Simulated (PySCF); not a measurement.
Ligands exchanged one at a time, Ge F-OCH3. Gas-phase values, no solvent. One relaxed conformer stands for each flexible species; it need not be the lowest. Strings in code marks are SMILES.

Level of theory: PBE-D3(BJ)/def2-TZVP // B3LYP-D3(BJ)/def2-SVP in PySCF 2.14.0. Excitations are Tamm–Dancoff values on a coarser integration grid. The basis has no diffuse functions, so Rydberg states are missing or too high.

| species | HOMO (eV) | S1 excitation (TDA) (eV) | T1 excitation (TDA) (eV) | HOMO–LUMO gap (eV) |
|---|---|---|---|---|
| 0 of 4 F replaced by OCH3 (`[F][Ge]([F])([F])[F]`) | -10.47 | 7.51 | – | 7.36 |
| 1 of 4 F replaced by OCH3 | -7.67 | 5.48 | 5.11 | 5.30 |
| 3 of 4 F replaced by OCH3 (`C[O][Ge]([F])([O]C)[O]C`) | -6.77 | 5.64 | 5.33 | 5.50 |
| 4 of 4 F replaced by OCH3 (`C[O][Ge]([O]C)([O]C)[O]C`) | -6.45 | 5.69 | 5.37 | 5.53 |
